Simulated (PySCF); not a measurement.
A PySCF script (with the pyscf-properties extension) for the NMR shieldings of `C#[C][Ge@H]([NH2])[O]CCO`, C4H9GeNO2, on a GFN2-xTB geometry:

```python
import basis_set_exchange as bse
import numpy as np
from pyscf import gto, dft
from pyscf.prop import nmr

atoms = """
C     1.927305    2.205494    0.967660
C     1.710978    1.066102    0.650748
Ge    1.317361   -0.751567    0.118678
N     1.030615   -1.026253   -1.653511
O     0.005371   -1.424032    1.077392
C    -1.355356   -1.172406    0.905820
C    -1.652859    0.321909    0.840622
O    -1.028963    0.812951   -0.326608
H     2.140039    3.196530    1.255863
H     2.430609   -1.640028    0.582843
H     1.791101   -0.773360   -2.266804
H     0.180891   -0.611386   -2.011577
H    -1.718313   -1.636798   -0.018311
H    -1.881444   -1.614022    1.759171
H    -2.737579    0.487830    0.795733
H    -1.240686    0.803894    1.734008
H    -0.926068    1.767172   -0.261960
"""
names = dict.fromkeys(["C", "Ge", "N", "O", "H"], "pcSseg-1")
basis = {el: gto.basis.parse(bse.get_basis(n, elements=[el], fmt="nwchem")) for el, n in names.items()}
mol = gto.M(atom=atoms, basis=basis, charge=0, verbose=0)
mf = dft.RKS(mol, xc="PBE0")
mf.grids.level = 2
mf.grids.alignment = dft.numint.BLKSIZE   # the property module wants whole blocks of grid points
mf.conv_tol = 1e-9
mf.kernel()

calc = nmr.RKS(mf)   # GIAO
C = mf.mo_coeff
Co = C[:, mf.mo_occ > 0]
resp = mf.gen_response(singlet=True, hermi=2)
def vind(x):   # induced exchange potential for any number of trial vectors
    d = np.einsum("pi,xij,qj->xpq", C, 2 * x.reshape(-1, C.shape[1], Co.shape[1]), Co, optimize=True)
    return np.einsum("xpq,pi,qj->xij", resp(d - d.transpose(0, 2, 1)), C, Co, optimize=True).ravel()
mo1, _ = nmr.rhf.solve_mo1(calc, with_cphf=vind)
sigma = calc.kernel(mo1)
for i, s in enumerate(sigma):   # ppm
    w = np.linalg.eigvalsh((s + s.T) / 2)
    print("%2d %-2s iso %8.1f  s11 %8.1f  s22 %8.1f  s33 %8.1f" % (i, mol.atom_pure_symbol(i), w.mean(), *w))
```

Task: What does it print?

Result: 
```
 0 C  iso     94.3  s11     12.1  s22     16.8  s33    254.1
 1 C  iso     89.6  s11    -16.1  s22     -7.8  s33    292.6
 2 Ge iso   1361.4  s11   1277.4  s22   1324.4  s33   1482.4
 3 N  iso    247.7  s11    218.2  s22    261.2  s33    263.7
 4 O  iso    299.1  s11    236.2  s22    308.6  s33    352.4
 5 C  iso    118.3  s11     94.6  s22    108.4  s33    151.8
 6 C  iso    118.0  s11     94.9  s22    111.9  s33    147.0
 7 O  iso    286.7  s11    224.9  s22    270.6  s33    364.5
 8 H  iso     30.1  s11     24.6  s22     25.0  s33     40.8
 9 H  iso     26.8  s11     20.0  s22     20.9  s33     39.5
10 H  iso     31.5  s11     24.1  s22     26.4  s33     44.1
11 H  iso     30.6  s11     21.9  s22     29.0  s33     40.8
12 H  iso     27.5  s11     23.1  s22     25.3  s33     34.1
13 H  iso     27.6  s11     22.5  s22     26.3  s33     34.1
14 H  iso     27.7  s11     22.6  s22     26.5  s33     34.1
15 H  iso     27.4  s11     24.1  s22     25.5  s33     32.5
16 H  iso     30.8  s11     23.0  s22     26.6  s33     42.9
```

These numbers come from an equivalent density-fitted implementation of the same equations, which agrees with the script to about 0.01 ppm for H and up to a few tenths of a ppm for heavy atoms, so last digits may differ.

Relativistic effects, spin–orbit coupling among them, are left out; they matter for Ge and for the light atoms bonded to it.

Size and cost of the density-fitted run: 205 basis functions, 72 s wall time on 1 thread of an Arm Neoverse N1, shared host; peak memory 1 GiB.
